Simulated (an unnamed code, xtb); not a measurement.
PBE against PBE0 for C2H10OSi2 (SMILES O[SiH2]CC[SiH3]), multiplicity 1. Each level is taken at its own relaxed geometries (xtb for GFN2-xTB; the unnamed code for the rest; where no basis is named, def2-TZVP; DFT functionals carry a dispersion term only where D3 is named).

The structure compared is the lowest at PBE0 among those that both levels reach and that pass the checks made (modes over 15 cm⁻¹, clear bonding, no singlet with degenerate open orbitals and, where defined, T1 under 0.022 for singlets or 0.03 for open shells and <S²> within 0.1 of the pure value). Its geometry at PBE0:

```xyz
15

O     -3.0902    -0.5534     0.2593
Si    -1.6597     0.0246    -0.3289
C     -0.2663    -0.1891     0.9090
C      1.0515     0.5120     0.5519
Si     1.9940    -0.2063    -0.9097
H     -3.4915    -0.0906     0.9952
H     -1.4204    -0.7466    -1.5721
H     -1.7678     1.4768    -0.6602
H     -0.6407     0.1934     1.8679
H     -0.1069    -1.2624     1.0629
H      0.8786     1.5751     0.3475
H      1.7367     0.4842     1.4071
H      2.2216    -1.6638    -0.7076
H      1.2480    -0.0240    -2.1840
H      3.3131     0.4702    -1.0381
```
Charge 0, spin multiplicity 1.

At PBE0 another end (same bonds; that end against this one: another conformation, C–Si–O–H torsions 171° against 68°; C1) lies 0.5 kcal/mol lower; it is left out because the other level gives no like end that passes the checks.

```tsv
quantity	GFN2-xTB	PBE	PBE0	PBE − PBE0
mean C–C bond (Å)	1.529	1.544	1.535	+0.009
mean C–H bond (Å)	1.094	1.104	1.097	+0.007
mean C–Si bond (Å)	1.901	1.891	1.879	+0.013
mean O–H bond (Å)	0.953	0.969	0.957	+0.012
mean O–Si bond (Å)	1.630	1.670	1.651	+0.019
mean Si–H bond (Å)	1.464	1.497	1.488	+0.009
highest mode (cm⁻¹)	3673	3767	3931	-164
harmonic zero-point energy (kcal/mol)	68.04	67.69	69.84	-2.14
```

The ab initio and DFT runs are restricted. Only some starts were tried; other isomers or loose complexes may lie lower. Modes are matched by rank, not by symmetry. 

PBE0 is itself an approximate functional, so these are differences between two approximations. Differences are taken before rounding.
Bonds are judged by distance (1.2 times the sum of covalent radii, 1.32 for bridging hydrogen, 1.5 where pieces are held stiffly; atoms across a flat four-ring of two O, N, S or halogen bridges, and doubly bridged s-block atoms, are not joined).
